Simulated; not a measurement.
Values are calculated unless marked as measured or tabulated.
Ac18+, configuration [Xe] 4f14 5d3 (the NIST ground configuration). Level of theory: scalar-relativistic Kohn-Sham, r2SCAN, spin-unpolarised, spherical densities, finite nucleus; meta-GGA in the generalised Kohn-Sham scheme; Fermi nuclear charge, rms radius 5.6697 fm (a radial shooting solver on a logarithmic mesh with Libxc functionals).

Radial electron density D(r) = 4 pi r^2 rho(r):

```
   r/bohr * D(r) (the largest magnitude, 173, reaches the edge; | marks zero)
 0.000863 |    *
0.0009966 |     *
 0.001142 |      *
 0.001319 |        *
 0.001523 |         *
 0.001745 |           *
 0.002015 |             *
 0.002327 |                *
 0.002666 |                  *
 0.003079 |                     *
 0.003556 |                         *
 0.004074 |                            *
 0.004705 |                               *
 0.005434 |                                  *
 0.006225 |                                    *
  0.00719 |                                      *
 0.008303 |                                       *
 0.009513 |                                       *
  0.01099 |                                       *
  0.01269 |                                     *
  0.01454 |                                    *
  0.01679 |                                   *
  0.01939 |                                   *
  0.02221 |                                    *
  0.02565 |                                        *
  0.02963 |                                            *
  0.03394 |                                                 *
   0.0392 |                                                     *
  0.04527 |                                                      *
  0.05186 |                                                    *
   0.0599 |                                                *
  0.06917 |                                            *
  0.07925 |                                          *
  0.09153 |                                            *
   0.1057 |                                                 *
   0.1211 |                                                    *
   0.1399 |                                                  *
   0.1615 |                                          *
   0.1851 |                                   *
   0.2137 |                              *
   0.2468 |                                *
   0.2828 |                                   *
   0.3266 |                                   *
   0.3771 |                              *
   0.4321 |                       *
    0.499 |               *
   0.5763 |           *
   0.6603 |         *
   0.7625 |       *
   0.8806 |    *
    1.009 |  *
    1.165 |*
    1.346 *
    1.542 *
     1.78 *
    2.056 *
    2.356 *
```

D(r) has 4 maxima, at r = 0.00914, 0.0442, 0.124, 0.309 bohr, and minima at 0.0182, 0.0786, 0.221 bohr, inside which lie 1.85, 10.88, 30.11 electrons.

Cost: the run behind this took 0.13 s of wall time on one thread (processor not recorded).
